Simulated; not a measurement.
Results of a calculation; reference values are marked as such.
Species: Lu4+. Configuration: [Xe] 4f12.5 5f0.5 (fractional occupations, a model configuration). Level of theory: scalar-relativistic Kohn-Sham, HCTH/407, spin-polarised, spherical densities, point nucleus; open shells are filled with parallel spins first (spin-orbit coupling, left out, can overturn this in heavy ions) (a radial shooting solver on a logarithmic mesh with Libxc functionals).

Normalised radial functions P(r) = r R(r), r in bohr:

r	5p up	5p down	4f up
0.003309	0.0111	0.0110	0.0000
0.004485	0.0183	0.0182	0.0000
0.006127	0.0303	0.0301	0.0000
0.008303	0.0487	0.0484	0.0000
0.01134	0.0773	0.0767	0.0001
0.01537	0.1167	0.1158	0.0003
0.021	0.1679	0.1666	0.0010
0.02846	0.2198	0.2181	0.0028
0.03889	0.2519	0.2500	0.0081
0.05312	0.2225	0.2208	0.0223
0.072	0.0956	0.0949	0.0561
0.09836	-0.1283	-0.1274	0.1327
0.1333	-0.3280	-0.3254	0.2776
0.1821	-0.3091	-0.3067	0.5209
0.2468	0.0271	0.0269	0.8294
0.3372	0.4520	0.4486	1.1212
0.457	0.4735	0.4705	1.2436
0.6243	-0.0723	-0.0702	1.1324
0.8461	-0.7444	-0.7381	0.8570
1.156	-1.0309	-1.0273	0.5318
1.567	-0.8012	-0.8032	0.2687
2.14	-0.3728	-0.3782	0.0985
2.924	-0.0979	-0.1075	0.0239
3.963	-0.0138	-0.0109	0.0036
5.413	-0.0007	-0.0003	0.0002
7.337	0.0000	0.0000	0.0000
10.02	0.0000	0.0000	0.0000

5p up: eigenvalue -80.232 eV, 3 radial nodes at r = 0.0832, 0.242, 0.605 bohr, <r> = 1.29 bohr, 90 % of the charge inside 1.87 bohr. 5p down: eigenvalue -79.713 eV, 3 radial nodes at r = 0.0832, 0.242, 0.605 bohr, <r> = 1.30 bohr, 90 % of the charge inside 1.88 bohr. 4f up: eigenvalue -67.186 eV, 0 radial nodes, <r> = 0.662 bohr, 90 % of the charge inside 1.11 bohr.

Cost: the run behind this took 0.36 s of wall time on one thread (processor not recorded).
